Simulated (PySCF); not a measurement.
Gas-phase reaction: 3 CH3GeH3 + C6H5OH (phenol) ⇌ 3 GeH3 + 3 C3H5 (allyl) + O

Energies from PySCF, thermal terms from the rigid-rotor harmonic-oscillator model, ideal gas at 1 bar. † marks an energy on the PBE0/def2-TZVP geometry and frequencies; other levels use their own. Open shells (unrestricted): GeH3 (multiplicity 2), C3H5 (allyl) (multiplicity 2), O (multiplicity 3); the rest are closed-shell singlets. Spin-orbit splitting is ignored; it lowers the true energy and changes the entropy of O. B3LYP is the form with VWN-RPA correlation. Ge: all electrons, no relativistic terms. GeH3: computed as isolated molecules; such fragments, hydroxides, amides, oligomers or adducts are transient or little studied in the gas.

PBE0/def2-SVP† gives ΔH°(298 K) = 1383 kJ.

What do PBE0/def2-TZVP, LDA/def2-TZVP†, B3LYP/def2-TZVP† give?

PBE0/def2-TZVP: 1357 kJ; LDA/def2-TZVP†: 1666 kJ; B3LYP/def2-TZVP†: 1296 kJ. For scale, ΔH°(298 K) is 1383 kJ at this level, 1397 kJ at ωB97M-V/def2-TZVP†, and runs from 783 to 1856 kJ over the 18 levels computed.
